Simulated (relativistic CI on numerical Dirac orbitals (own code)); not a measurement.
One change at a time: Fl CXI

Base calculation: Dirac-Coulomb-Breit CI, separate exchange-only KLI orbitals for each configuration, QED by a radiative potential, unscaled Slater integrals.

Configuration list (outside the closed core 1s2): 2s2, 2s 2p, 2p2, 2p 3s, 2s 3s, 2p 3p, 2s 3p, 2s 3d, 2s 4s, 2s 4p, 2s 4d, 2s 4f, 2s 5s, 2s 5p, 3s2, 2s 5d, 2s 5f, 2s 5g, 3s 3p, 3p2. Levels of other configurations are missing.

Variants: (1) configuration mixing switched off; (2) only the first 3 configurations. Shifts of the energy above 2s2 1S_0, in eV, for the lowest level and the first level of each name with at least 55 % of one term (blank where a level changes its place among those of its configuration and J or its character, or is not in the variant):

```csv
Level,Base,Δ(1),Δ(2)
2s2 1S_0,0.0,0.0,0.0
2s 2p 3P°_0,259.1,-18.8,+1.1
2s 2p 3P°_1,295.7,-19.0,+0.9
2p2 3P_0,800.5,-36.0,+2.5
2s 2p 3P°_2,13042.8,-20.8,-0.9
2s 2p 1P°_1,13218.5,-20.5,-0.6
2p2 3P_1,13463.3,-20.2,-0.4
2p2 1D_2,13470.1,-20.0,-0.2
2p2 3P_2,26318.8,-20.6,-0.8
2p2 1S_0,26447.9,-21.8,-0.7
2s 3s 3S_1,33410.6,-20.1,
2s 3s 1S_0,33497.9,-14.0,
2s 3p 3P°_1,33526.7,-15.7,
2s 3p 3P°_0,33541.0,-20.7,
```

At this charge energies of transitions that change n are usually good to better than 1 %, and those within a shell (Δn = 0) to a few per cent.

Ionisation energy from the two ground configurations alone: base 57131.1 eV.

LS names give the leading component of a level, which can be under half, so a name can repeat, a term be missing and a line seem to break the LS rules.

Run times: 3 timed runs behind this needed 0.1 to 2.4 s of wall time each, on one thread (processor not recorded).
